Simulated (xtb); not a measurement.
Intended: H8Al2N2, singlet, geometry from GFN2-xTB (such geometries of metal compounds can be far from the true shape), GFN2-xTB (xtb 6.7.1).

Here is a job for xtb.
```
$ xtb mol.xyz --gfn 2 --chrg 1 --uhf 0 --json

# file mol.xyz
12

Al     1.39949262    -0.05426452    -0.08274767
Al    -1.40111395     0.05296653    -0.04945354
N      0.05337804     1.37265643     0.06906683
H      0.07660763     2.17480882    -0.56043430
H      0.07974619     1.76790285     1.01410143
H      2.23319363    -0.07263054     1.22511740
H      2.02818604    -0.09276494    -1.49292128
N     -0.05133783    -1.37102310     0.09728935
H     -0.08980404    -2.18537348    -0.51558383
H     -0.05442858    -1.74763430     1.05026356
H     -2.20249696     0.09720542     1.27784972
H     -2.06420809     0.06392672    -1.44427014
```

Output, abridged:

```
   ID    Z sym.   atoms
    1   13 Al     1, 2
    2    7 N      3, 8
    3    1 H      4-7, 9-12

           -------------------------------------------------
          |                Calculation Setup                |
           -------------------------------------------------

           -------------------------------------------------
          |                 G F N 2 - x T B                 |
           -------------------------------------------------

          ...................................................
          :                      SETUP                      :
          :.................................................:
          :  # basis functions                  36          :
          :  # atomic orbitals                  34          :
          :  # shells                           18          :
          :  # electrons                        23          :
          :  max. iterations                   250          :
          :  Hamiltonian                  GFN2-xTB          :
          :  restarted?                      false          :
          :  GBSA solvation                  false          :
          :  PC potential                    false          :
          :  electronic temp.          300.0000000     K    :
          :  accuracy                    1.0000000          :
          :  -> integral cutoff          0.2500000E+02      :
          :  -> integral neglect         0.1000000E-07      :
          :  -> SCF convergence          0.1000000E-05 Eh   :
          :  -> wf. convergence          0.1000000E-03 e    :
          :  Broyden damping             0.4000000          :
          :  net charge                          1          :
          :  unpaired electrons                  0          :
          ...................................................

 iter      E             dE          RMSdq      gap      omega  full diag
   1    -11.4916570 -0.114917E+02  0.133E+01    5.41       0.0  T
   2    -11.7271761 -0.235519E+00  0.116E+01    5.29       1.0  T
   3    -11.7935587 -0.663826E-01  0.545E+00    5.36       1.0  T
   4    -11.7963607 -0.280200E-02  0.255E+00    5.48       1.0  T
   5    -11.7958387  0.521970E-03  0.136E+00    5.55       1.0  T
   6    -11.7967797 -0.940993E-03  0.208E-01    5.53       1.0  T
   7    -11.7968188 -0.390720E-04  0.753E-02    5.52       1.0  T
   8    -11.7968125  0.625024E-05  0.592E-02    5.52       1.0  T
[...]
         :: total energy             -11.685060351121 Eh    ::
[...]
    10   1 H        0.861     0.235     0.944     1.522
    11   1 H        0.880    -0.004     3.143     2.775
    12   1 H        0.882     0.010     2.901     2.666

 Mol. C6AA /au·bohr⁶  :       1635.122566
 Mol. C8AA /au·bohr⁸  :      74975.071225
 Mol. α(0) /au        :         72.416882

Wiberg/Mayer (AO) data.
largest (>0.10) Wiberg bond orders for each atom

 ---------------------------------------------------------------------------
     #   Z sym  total        # sym  WBO       # sym  WBO       # sym  WBO
 ---------------------------------------------------------------------------
     1  13 Al   3.384 --     8 N    0.749     3 N    0.749     6 H    0.726
                             7 H    0.724     2 Al   0.193
     2  13 Al   3.384 --     3 N    0.749     8 N    0.749    11 H    0.726
                            12 H    0.724     1 Al   0.193
     3   7 N    3.366 --     4 H    0.886     5 H    0.864     2 Al   0.749
                             1 Al   0.749
     4   1 H    0.948 --     3 N    0.886
     5   1 H    0.945 --     3 N    0.864
     6   1 H    0.967 --     1 Al   0.726
     7   1 H    0.968 --     1 Al   0.724
     8   7 N    3.366 --     9 H    0.886    10 H    0.864     2 Al   0.749
                             1 Al   0.749
     9   1 H    0.948 --     8 N    0.886
    10   1 H    0.945 --     8 N    0.864
    11   1 H    0.967 --     2 Al   0.726
    12   1 H    0.968 --     2 Al   0.724
 ---------------------------------------------------------------------------

Topologies differ in total number of bonds
Writing topology from bond orders to xtbtopo.mol

molecular dipole:
                 x           y           z       tot (Debye)
 q only:        0.002       0.002       0.155
   full:        0.003       0.002       0.217       0.552
molecular quadrupole (traceless):
                xx          xy          yy          xz          yz          zz
 q only:        0.846       0.107       3.666      -0.067      -0.082      -4.512
  q+dip:       -1.507       0.257       5.216      -0.030      -0.091      -3.709
   full:       -0.070       0.338       8.814      -0.110      -0.177      -8.744

           -------------------------------------------------
          | TOTAL ENERGY              -11.685060351121 Eh   |
          | GRADIENT NORM               0.025725688875 Eh/α |
          | HOMO-LUMO GAP               5.522590624249 eV   |
           -------------------------------------------------

normal termination of xtb
```

Problem. Diagnose this run.

Solution. The charge was typed as 1. The run ends without an error, but with the wrong result: -11.68506 Eh against -12.16382 Eh for the correct input (300.4 kcal/mol). Signs: gap 5.52 eV in place of 5.75 eV; gradient norm 0.026 Eh/bohr in place of 0.000 Eh/bohr. Mend: --chrg 0.
```diff
-$ xtb mol.xyz --gfn 2 --chrg 1 --uhf 0 --json
+$ xtb mol.xyz --gfn 2 --chrg 0 --uhf 0 --json
```
